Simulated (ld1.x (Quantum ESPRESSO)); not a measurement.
## Configuration tests for K (PAW)

ld1.x (Quantum ESPRESSO) 7.5 input, shortened:

```
&input
   title='K', zed=19., rel=1, dft='BP', iswitch=3,
   config='[Ar] 3d-2 4s0.75 4p0.25'
 /
 &inputp
   pseudotype=3, lpaw=.true., tm=.true., lloc=-1, rcloc=1.50,
   nlcc=.false.,
   which_augfun='PSQ', rmatch_augfun_nc=.true.
 /
6
3S  1  0   2.00   0.00  1.70  1.80  0.0
4S  2  0   0.75   0.00  1.70  1.80  0.0
3P  2  1   6.00   0.00  2.00  2.45  0.0
4P  3  1   0.25   0.00  2.00  2.45  0.0
3D  3  2  -2.00   0.20  2.25  2.45  0.0
3D  3  2  -2.00   2.15  2.25  2.45  0.0
 &test
   configts(1)='3s2 3p6 4s0.75 4p0.25'
 /
```

Energies are relative to the spin-unpolarised reference configuration 3s2 3p6 4s0.75 4p0.25; without spin polarisation the order of configurations can differ from experiment. Not all tests gave a result: test run stopped at test 6 of 6 (negative rho).

Its overlap operator is not positive definite in a basis up to 400 Ry (lowest eigenvalue s -0.80, p -1.65), so the file is unfit for use: the generalised eigenproblem breaks down once the basis is large enough, and its test numbers describe a broken file.

```csv
valence configuration,charge,ΔE all-electron (eV),error AE − PS (meV)
3s2 3p6 4s1 4p0,0,-0.388,0.0
3s2 3p6 4s0 4p0,+1,3.947,+0.7
3s2 3p6 4s0.5 4p0,+0.5,1.316,+0.1
3s2 3p6 4s0 4p1,0,1.172,+0.2
3s2 3p5 4s1 4p0,+1,24.635,+443
```

Levels in the configuration 3s2 3p6 4s0 4p0:

```csv
level,all-electron (eV),pseudo (eV)
3s,-41.529,-41.480
3p,-24.962,-24.920
```

ld1.x printed “convergence not achieved” for 3 of the counted tests; their residual had stalled under 1e-8, short of the target of 1e-14.

The ghost test of this file was not conclusive.

Cost: the run behind this took 5.6 s of wall time on one thread (processor not recorded).
